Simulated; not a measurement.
Results of a calculation; reference values are marked as such.
Q: Species: Cm22+. Configuration: [Xe] 4f14 5d6. Code: a radial shooting solver on a logarithmic mesh with Libxc functionals. Model: scalar-relativistic Kohn-Sham, PBE, spin-polarised, spherical densities, finite nucleus; open shells are filled with parallel spins first (spin-orbit coupling, left out, can overturn this in heavy ions); Fermi nuclear charge, rms radius 5.8153 fm. Some entries of the table are withheld. Estimate them.

| orbital | occ. | eigenvalue (hartree) | <r^2> (bohr^2) |
|---|---|---|---|
| 1s up | 1 | -4748.601 | 0.0002317 |
| 1s down | 1 | -4748.601 | 0.0002317 |
| 2s up | 1 | -918.1110 | 0.003441 |
| 2s down | 1 | -918.0677 | 0.003441 |
| 2p up | 3 | -754.8046 | 0.003148 |
| 2p down | 3 | -754.7668 | 0.003148 |
| 3s up | 1 | -248.9646 | 0.02203 |
| 3s down | 1 | -248.9456 | 0.02203 |
| 3p up | 3 | -204.0579 | 0.02402 |
| 3p down | 3 | -204.0372 | 0.02401 |
| 3d up | 5 | -167.5562 | 0.02007 |
| 3d down | 5 | -167.5229 | 0.02007 |
| 4s up | 1 | -78.54391 | 0.1002 |
| 4s down | 1 | -78.50474 | 0.1003 |
| 4p up | 3 | -63.83557 | 0.1180 |
| 4p down | 3 | -63.79944 | 0.1180 |
| 4d up | 5 | -49.91444 | 0.1274 |
| 4d down | 5 | -49.87122 | 0.1273 |
| 4f up | 7 | -35.53130 | 0.1217 |
| 4f down | 7 | -35.48527 | 0.1213 |
| 5s up | 1 | -31.17408 | 0.3955 |
| 5s down | 1 | -30.98353 | 0.3938 |
| 5p up | 3 | -26.23951 | (1) |
| 5p down | 3 | -26.02184 | (2) |
| 5d up | 5 | -21.15274 | 0.5891 |
| 5d down | 1 | -20.92800 | 0.5901 |
| 6s up | 0 | (3) | 1.236 |
| 6s down | 0 | (4) | 1.245 |
| 6p up | 0 | -14.34059 | 1.493 |
| 6p down | 0 | -14.23272 | 1.503 |

A: 
(1) 5p up <r^2> (bohr^2): 0.4831
(2) 5p down <r^2> (bohr^2): 0.4821
(3) 6s up eigenvalue (hartree): -16.36078
(4) 6s down eigenvalue (hartree): -16.23204

Timing: the run behind this took 0.27 s of wall time on one thread (processor not recorded).
